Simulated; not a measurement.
Someone proposes this structure and relaxes it. C2H8OSi (intended: SMILES CO[SiH2]C), torsions set: C1-O2-Si3-C4 = -60 deg, H5-C1-O2-Si3 = -60 deg, O2-Si3-C4-H10 = 60 deg.

```xyz
12

C      1.4383     0.7438     0.6672
O      0.7565    -0.3499     1.2286
Si    -0.2213    -1.0864     0.0034
C     -1.4553     0.1527    -0.6524
H      2.0947     0.4254    -0.1738
H      2.0941     1.1844     1.4458
H      0.7339     1.5419     0.3410
H      0.6098    -1.5896    -1.1023
H     -0.9531    -2.2178     0.5914
H     -0.9134     1.0180    -1.0860
H     -2.0770    -0.3253    -1.4370
H     -2.1071     0.5027     0.1741
```
Charge 0, spin multiplicity 1.

Method: B3LYP (VWN5)/def2-TZVP, restricted as run.

After 10 energy evaluations the energy has fallen by 0.253 eV and the intended bonds are there. The end point (C1): minimum. The set torsions now read -70, -51, 63°.

Final geometry:
Bonds (Å): C1–O2 1.417, C1–H5 1.096, C1–H6 1.091, C1–H7 1.095, O2–Si3 1.650, Si3–C4 1.872, Si3–H8 1.490, Si3–H9 1.480, C4–H10 1.093, C4–H11 1.094, C4–H12 1.092; angles (°): O2–C1–H5 111.6, O2–C1–H6 108.2, O2–C1–H7 111.5, H5–C1–H6 108.5, H5–C1–H7 108.6, H6–C1–H7 108.4, C1–O2–Si3 125.1, O2–Si3–C4 113.0, O2–Si3–H8 109.5, O2–Si3–H9 105.3, C4–Si3–H8 108.9, C4–Si3–H9 110.5, H8–Si3–H9 109.7, Si3–C4–H10 111.8, Si3–C4–H11 110.0, Si3–C4–H12 111.3, H10–C4–H11 107.5, H10–C4–H12 108.2, H11–C4–H12 107.9.

Another start of this set ends 0.030 eV lower at this level (same bonds; that end against this one: another conformation, C–O–Si–C torsions 180° against 70°; Cs). Bonds are judged by distance (1.2 times the sum of covalent radii, 1.32 for bridging hydrogen, 1.5 where pieces are held stiffly; atoms across a flat four-ring of two O, N, S or halogen bridges, and doubly bridged s-block atoms, are not joined).
